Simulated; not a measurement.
Values are calculated unless marked as measured or tabulated.
All-electron atom: Lu4+ in [Kr] 4d10 4f13 5s1 5p6 5d1 (not the ground configuration). Code: a radial shooting solver on a logarithmic mesh with Libxc functionals. Model: scalar-relativistic Kohn-Sham, LDA (Slater exchange, VWN5 correlation), spin-unpolarised, spherical densities, finite nucleus; Fermi nuclear charge, rms radius 5.37 fm.

Normalised radial functions P(r) = r R(r), r in bohr:

r              5p      4f
0.001921   0.0044  0.0000
0.002218   0.0056  0.0000
0.002562   0.0072  0.0000
0.002958   0.0091  0.0000
0.003417   0.0116  0.0000
0.003946   0.0147  0.0000
0.004557   0.0186  0.0000
0.005221   0.0232  0.0000
0.006029   0.0292  0.0000
0.006963   0.0367  0.0000
0.008042   0.0459  0.0000
0.009287   0.0571  0.0000
0.01073    0.0706  0.0001
0.01239    0.0866  0.0001
0.01431    0.1052  0.0002
0.01652    0.1264  0.0004
0.01893    0.1484  0.0006
0.02186    0.1732  0.0011
0.02525    0.1982  0.0018
0.02916    0.2212  0.0030
0.03367    0.2396  0.0049
0.03889    0.2494  0.0080
0.04491    0.2464  0.0128
0.05186    0.2258  0.0203
0.0599     0.1836  0.0318
0.06862    0.1219  0.0478
0.07925    0.0341  0.0725
0.09153   -0.0710  0.1078
0.1057    -0.1817  0.1568
0.1221    -0.2799  0.2228
0.141     -0.3437  0.3084
0.1628    -0.3508  0.4151
0.188     -0.2856  0.5417
0.2172    -0.1466  0.6838
0.2488     0.0367  0.8247
0.2873     0.2496  0.9688
0.3318     0.4305  1.0930
0.3832     0.5254  1.1822
0.4426     0.4959  1.2250
0.5111     0.3328  1.2165
0.5903     0.0607  1.1591
0.6817    -0.2688  1.0611
0.7873    -0.5910  0.9339
0.902     -0.8345  0.7985
1.042     -0.9875  0.6504
1.203     -1.0176  0.5077
1.389     -0.9361  0.3784
1.605     -0.7759  0.2679
1.853     -0.5798  0.1787
2.14      -0.3885  0.1112
2.472     -0.2311  0.0637
2.854     -0.1205  0.0330
3.27      -0.0568  0.0160
3.777     -0.0217  0.0065
4.362     -0.0069  0.0023
5.037     -0.0017  0.0006
5.818     -0.0003  0.0002

5p: eigenvalue -77.873 eV, 3 radial nodes at r = 0.0832, 0.243, 0.607 bohr, <r> = 1.31 bohr, 90 % of the charge inside 1.90 bohr. 4f: eigenvalue -62.236 eV, 0 radial nodes, <r> = 0.676 bohr, 90 % of the charge inside 1.13 bohr.

Cost: the run behind this took 0.18 s on one thread (processor not recorded).
